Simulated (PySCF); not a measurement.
Ranking problems on computed properties.

Each SMILES stands for a single optimised conformer of the isolated species, non-relativistic unless stated. Electronic properties by PySCF.

The conformers computed, where there is a choice (atom-mapped SMILES and torsion angles):
- `[CH3:1][C@H:2]([C:3](=[O:4])[CH2:5][SiH3:6])[C:7]([Cl:8])([Cl:9])[Cl:10]`: C1–C2–C3–O4 -85°, C2–C3–C5–Si6 -108°, C1–C2–C7–Cl8 54°
- `[NH2:1][C:2](=[O:3])[C@@H:4]1[CH2:5][Si@H:6]([C:7]([NH2:8])=[O:9])[O:10]1`: N1–C2–C4–C5 -119°, C5–Si6–C7–N8 -48°, H–N1–C2–O3 2°, H–N1–C2–O3 177°, H–N8–C7–Si6 -2°, H–N8–C7–Si6 -178°
- `[CH3:1][S:2][Si:3]([CH3:4])([CH3:5])[CH:6]([F:7])[F:8]`: C1–S2–Si3–C4 54°, S2–Si3–C6–F7 75°
- `[CH2:1]=[CH:2][CH2:3]/[C:4](=[CH:5]/[CH3:6])[S@@:7]([CH3:8])=[O:9]`: C1–C2–C3–C4 101°, C2–C3–C4–C5 -103°, C3–C4–S7–C8 -100°

The conformers of `COC[C@H]1C=CCCCC1`, `CCC(=O)CC1CCCC1`, `CP(C)P1CCSCC1`, `C[C@@H]1CC2(CC[C@H]1O)CC2` and `O=C([C@@H]1[C@H]2C=CC[C@H]21)C(F)(F)F` aren't listed.

(1) Rank by smallest rotational constant, lowest first (GFN2-xTB).
A. `O=C1[CH]OCC1` [radical]
B. `C([SiH3])C([C@@H](C)C(Cl)(Cl)Cl)=O`
C. `CS[Si](C)(C)C(F)F`
D. `[C@H]1(C(N)=O)O[Si@@H](C(N)=O)C1`

(2) By how much do the two ends of that ranking differ?

(3) Rank by HOMO–LUMO gap, lowest first (PBE0/pcSseg-1 at GFN2-xTB geometries).
A. `C1CC2(C[C@@H](C)[C@@H]1O)CC2`
B. `CCC(=O)CC1CCCC1`
C. `CP(C)P1CCSCC1`
D. `C=CC/C(=C/C)[S@@](C)=O`
E. `COC[C@H]1C=CCCCC1`
F. `NC(=O)[C@@H]1C[Si@H](C(N)=O)O1`

(4) Rank by HOMO energy, lowest first (PBE0/pcSseg-1 at GFN2-xTB geometries).
A. `[S@@](=O)(/C(=C\C)CC=C)C`
B. `NC(=O)[C@@H]1C[Si@H](C(N)=O)O1`
C. `O=C([C@@H]1[C@H]2C=CC[C@H]21)C(F)(F)F`
D. `CP(C)P1CCSCC1`
E. `COC[C@H]1C=CCCCC1`
F. `C[C@@H]1CC2(CC[C@H]1O)CC2`
G. `CCC(=O)CC1CCCC1`

## Answers

(1) B (0.410 GHz), D (0.650 GHz), C (0.858 GHz), A (2.517 GHz).

(2) By 2.107 GHz, between `O=C1[CH]OCC1` [doublet state] and `C[C@H](C(=O)C[SiH3])C(Cl)(Cl)Cl`.

(3) F (5.76 eV), D (6.09 eV), C (6.33 eV), B (6.89 eV), E (7.36 eV), A (8.79 eV).

(4) F (-7.47 eV), C (-7.33 eV), G (-7.15 eV), E (-6.89 eV), B (-6.67 eV), A (-6.53 eV), D (-6.19 eV).

Timing: 10 timed runs behind this (inputs of 11 to 26 atoms) took 25 s to 3.6 min of wall time each (median 67 s), on one thread of various AMD EPYC, Arm Neoverse and Intel Xeon processors (where recorded). Some hosts were shared, so the times are rough.
